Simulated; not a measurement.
Pb, configuration [Xe] 4f14 5d9 6s2 6p2 6d1 (not the ground configuration).

Method: Dirac Kohn-Sham, exchange-only LDA, spin-unpolarised, spherical densities, finite nucleus; open shells fill j = l - 1/2 first; Fermi nuclear charge, rms radius 5.5012 fm; computed with a radial shooting solver on a logarithmic mesh with Libxc functionals.

Energy parts (eV):
part                   energy
total              -568773.03
kinetic             661398.31
electron-nucleus  -1438929.96
Hartree             218818.28
exchange            -10059.66

Orbitals (lengths in bohr, moments of r in powers of bohr):
orbital,occ.,eigenvalue (eV),<r>
1s1/2,2,-87854.82,0.01607
2s1/2,2,-15709.11,0.06696
2p1/2,2,-15097.97,0.05490
2p3/2,4,-12911.11,0.06381
3s1/2,2,-3775.913,0.1741
3p1/2,2,-3497.741,0.1645
3p3/2,4,-3009.947,0.1808
3d3/2,4,-2548.168,0.1570
3d5/2,6,-2444.262,0.1619
4s1/2,2,-859.8138,0.3845
4p1/2,2,-739.1424,0.3855
4p3/2,4,-619.4858,0.4202
4d3/2,4,-421.7827,0.4248
4d5/2,6,-399.4449,0.4360
4f5/2,6,-143.1981,0.4508
4f7/2,8,-138.1631,0.4571
5s1/2,2,-151.3050,0.8521
5p1/2,2,-109.7980,0.9088
5p3/2,4,-87.0314,0.9997
5d3/2,4,-29.3191,1.252
5d5/2,5,-26.5987,1.297
6s1/2,2,-16.4780,2.199
6p1/2,2,-8.1617,2.706
6p3/2,0,-6.1456,3.080
6d3/2,1,-0.3555,9.814
6d5/2,0,-0.3363,10.16

The highest occupied level is 6d3/2 at -0.356 eV. The configuration is held as typed, so some empty levels lie below it. The density falls to 0.001 e/bohr^3 at r = 4.49 bohr. The electron density at the nucleus is 2.725e+06 e/bohr^3.

The calculation behind this needed 0.2 s of wall time on one thread (processor not recorded).
